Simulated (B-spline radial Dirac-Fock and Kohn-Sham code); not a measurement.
## Cross section and asymmetry of the 5d5/2 subshell of Es³⁺

System: einsteinium as Es³⁺ in the configuration [Rn] 5f9 7p1 (an excited configuration). The computed 5d5/2 threshold is 180.2 eV; without correlation, outer thresholds are uncertain by 1 to 2 eV. With an open shell the threshold is an average over the terms of the final ion.

Level of theory: a relativistic central-field model (Hartree-Slater potential of the initial state, Latter tail, multipole expansion of the photon field, Dirac-Fock thresholds); a radial finite-basis atomic code. Interchannel coupling and autoionising resonances are not included, so magnitudes near threshold are approximate.

```
kinetic energy (eV)  σ (Mb)      β
                1.5    1.17   0.11
                1.9    1.16   0.17
                2.3    1.14   0.25
                2.9    1.13   0.33
                3.7    1.11   0.43
                4.6    1.08   0.54
                5.7    1.05   0.65
                7.2    1.01   0.78
                9.0   0.966   0.92
               11.2   0.911   1.06
               14.0   0.849   1.20
               17.5   0.781   1.34
               21.9   0.687   1.47
               27.4   0.595   1.56
               34.2   0.506   1.61
               42.8   0.420   1.59
               53.5   0.342   1.45
               66.9   0.275   1.16
               83.7   0.223   0.69
              104.7   0.187   0.09
              130.9   0.167  -0.44
              163.6   0.161  -0.70
              204.6   0.162  -0.65
              255.8   0.166  -0.42
              319.9   0.166  -0.12
              400.0   0.162   0.19
```

The cross section has a minimum of 0.16 Mb near 164 eV kinetic energy, a Cooper minimum, where a dipole matrix element changes sign; it needs a radial node in the bound orbital. It is largest at the lowest energy, 1.17 Mb. β ranges from -0.70 (at 163.6 eV) to 1.61.
